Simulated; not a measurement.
Reaction (redistribution): `[SiH3][N]([SiH3])[AlH][SH]` + `CBCO` → `OC[BH][AlH][SH]` + `CN([SiH3])[SiH3]`

Gas-phase electronic energies from the program, PBE0-D4/def2-TZVP geometries. CCSD(T)/CBS adds triple-zeta CCSD(T) − MP2 to the extrapolated MP2 energy (def2 sets, frozen cores). One conformer a species, not always the lowest. Close contacts that the SMILES don't draw, and that count in the energies: B···O 1.69 Å in `OC[BH][AlH][SH]`.

| species | SCS-MP2/def2-QZVPP energy (Eh) |
| --- | --- |
| `[SiH3][N]([SiH3])[AlH][SH]` | -1277.45741 |
| `CBCO` | -180.17358 |
| `OC[BH][AlH][SH]` | -781.29070 |
| `CN([SiH3])[SiH3]` | -676.25404 |

(1) Work out ΔE.

Largest T1 diagnostic among the species: 0.013.

Answers

(1) ΔE = (-781.29070) + (-676.25404) − (-1277.45741) − (-180.17358) = 0.08625 Eh = +54.1 kcal/mol. CCSD(T)/CBS gives +53.1 kcal/mol.

From r2SCAN to r2SCAN0 (25 % exact exchange), in def2-TZVPP and without D4, ΔE moves by +1.3 kcal/mol. Leaving LDA and LC-ωPBE aside and taking each functional with its dispersion term where it has one, the values, not all of them listed here, spread over 10.6 kcal/mol, from revPBE-D4 to BHLYP-D4. LDA lies −1.9 kcal/mol from PBE without D4.

Wall times of runs on species here (11 to 13 atoms): revPBE-D4/def2-TZVPP single point (4 runs), 1.2 to 2.6 s each; PBE0-D4/def2-TZVP vibrational analysis (4 runs), 2 to 2.7 min each. They ran on 2 to 4 threads of various AMD EPYC, Arm Neoverse and Intel Xeon processors. The hosts were shared, and the program was a development build.
